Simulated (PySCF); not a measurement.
The aim was a calculation of H7FSi3 (SMILES F[SiH2][SiH2][SiH3]), singlet, at a GFN2-xTB geometry with PySCF with CASSCF(2,4)/6-31G.

Here is a job for PySCF.
```python
from pyscf import gto, scf, mcscf
import numpy

mol = gto.M(
    atom='''
Si   -2.180140   -0.027563    0.342604
Si   -0.169878    1.089012    0.037958
Si    1.732140   -0.217762   -0.021528
F     1.299909   -1.605747   -0.735554
H    -2.149898   -0.858889    1.550337
H    -3.324689    0.877149    0.490161
H    -2.489636   -0.915006   -0.780509
H    -0.224735    1.906915   -1.188473
H     0.028917    2.095612    1.097528
H     2.249075   -0.677787    1.265189
H     2.862078    0.212115   -0.840723
''',
    basis='6-31g',
    charge=0,
    spin=0,
    verbose=3,
)

mf = scf.RHF(mol)
mf.kernel()
mc = mcscf.CASSCF(mf, 2, 4)
mc.fix_spin_(ss=0.0)
mc.kernel()
occ = numpy.linalg.eigvalsh(mc.fcisolver.make_rdm1(mc.ci, mc.ncas, mc.nelecas))[::-1]
ss = mc.fcisolver.spin_square(mc.ci, mc.ncas, mc.nelecas)[0]
print('natural occupations', occ.round(4), ' <S^2>', round(ss, 4))
```

What the program printed (banner, timings and long lists left out):

```
converged SCF energy = -970.134411286872
CASSCF energy = -970.134411286870
CASCI E = -970.134411286870  E(CI) = -3.20289635064796  S^2 = 0.0000000
natural occupations [2. 2.]  <S^2> 0.0
```

Task: Find the mistake and give the fix.

Result: The numbers of orbitals and electrons are swapped; PySCF takes orbitals first. The run ends without an error, but with the wrong result: -970.13441 Eh against -970.14515 Eh for the correct input (6.74 kcal/mol). Mend: CASSCF(mf, 4, 2).
```diff
 mf.kernel()
-mc = mcscf.CASSCF(mf, 2, 4)
+mc = mcscf.CASSCF(mf, 4, 2)
 mc.fix_spin_(ss=0.0)
```
